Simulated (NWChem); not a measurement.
System meant: GaAsH6O; SMILES of its parts [AsH3].[OH][GaH2]

NWChem input:

```
start job
memory heap 200 mb stack 900 mb global 1100 mb
geometry units angstroms noautosym nocenter noautoz
  Ga    -0.321800     1.277206    -0.093671
  H     -0.873703     1.497841     1.363386
  H     -1.150451     1.333343    -1.421383
  O      1.461675     1.493571    -0.356369
  H      1.945614     1.695587     0.450090
  As     0.131720    -1.434702    -0.074195
  H      1.174261    -1.897862     0.920837
  H      0.879240    -1.874537    -1.312406
  H     -0.759186    -2.658817     0.036604
end
basis spherical
  Ga library def2-svp
  H library def2-svp
  O library def2-svp
  As library def2-svp
end
dft
  xc xtpss03 ctpss03
  iterations 150
end
property
  shielding
end
task dft property
```

End of the output:

```
 Vector   42  Occ=0.000000D+00  E=-1.819553D-02
              MO Center=  4.5D-02, -5.8D-01, -3.3D-01, r^2= 5.9D+00
   Bfn.  Coefficient  Atom+Function         Bfn.  Coefficient  Atom+Function
  ----- ------------  ---------------      ----- ------------  ---------------
   100     -0.992215  8 H  s                 66      0.913897  6 As s
    78     -0.726181  6 As pz                16      0.579341  1 Ga py
    65      0.377521  6 As s                105     -0.342821  9 H  s
     5     -0.271859  1 Ga s                 13      0.248349  1 Ga py
    99     -0.245656  8 H  s                 64     -0.217298  6 As s

 center of mass
 --------------
 x =   0.14003604 y =   0.02861925 z =  -0.20137683

 moments of inertia (a.u.)
 ------------------
        1183.490085577548          32.738399432202          15.881832544189
          32.738399432202         207.970627487242          24.923712505240
          15.881832544189          24.923712505240        1335.250672828774

     Multipole analysis of the density
     ---------------------------------

     L   x y z        total         alpha         beta         nuclear
     -   - - -        -----         -----         ----         -------
     0   0 0 0     -0.000000    -39.000000    -39.000000     78.000000

     1   1 0 0      0.124236     -6.816612     -6.816612     13.757460
     1   0 1 0     -1.080032     -2.705966     -2.705966      4.331900
     1   0 0 1      0.501755      7.966686      7.966686    -15.431616

     2   2 0 0    -32.672879    -68.965610    -68.965610    105.258341
     2   1 1 0      0.210181      5.308857      5.308857    -10.407533
     2   1 0 1      2.254586      5.298114      5.298114     -8.341641
     2   0 2 0    -30.462926   -296.314528   -296.314528    562.166131
     2   0 1 1      1.850691      6.154735      6.154735    -10.458779
     2   0 0 2    -33.338713    -31.173371    -31.173371     29.008029

          -----------------------------------------
          Chemical Shielding Tensors (GIAO, in ppm)
          -----------------------------------------

 ------------------------------------------------------------------------
  xtpss03: d2 not coded                    0
 ------------------------------------------------------------------------
 ------------------------------------------------------------------------
  current input line :
    27: task dft property
 ------------------------------------------------------------------------
 ------------------------------------------------------------------------
 This error has not yet been assigned to a category
 ------------------------------------------------------------------------
 For more information see the NWChem manual at https://nwchemgit.github.io

0: xtpss03: d2 not coded:Received an Error in Communication
```

### Question
What is wrong, and how is it mended?

### Answer
The program stopped with an error. Cause: this functional's second derivatives, which shieldings need, aren't coded here; the fix takes a hybrid GGA instead. This input runs:
```
start job
memory heap 200 mb stack 900 mb global 1100 mb
geometry units angstroms noautosym nocenter noautoz
  Ga    -0.321800     1.277206    -0.093671
  H     -0.873703     1.497841     1.363386
  H     -1.150451     1.333343    -1.421383
  O      1.461675     1.493571    -0.356369
  H      1.945614     1.695587     0.450090
  As     0.131720    -1.434702    -0.074195
  H      1.174261    -1.897862     0.920837
  H      0.879240    -1.874537    -1.312406
  H     -0.759186    -2.658817     0.036604
end
basis spherical
  * library def2-svp
end
dft
  xc pbe0
  iterations 150
end
property
  shielding
end
task dft property
```
It converges to -4238.36364 Ha (PBE0/def2-SVP, GIAO).
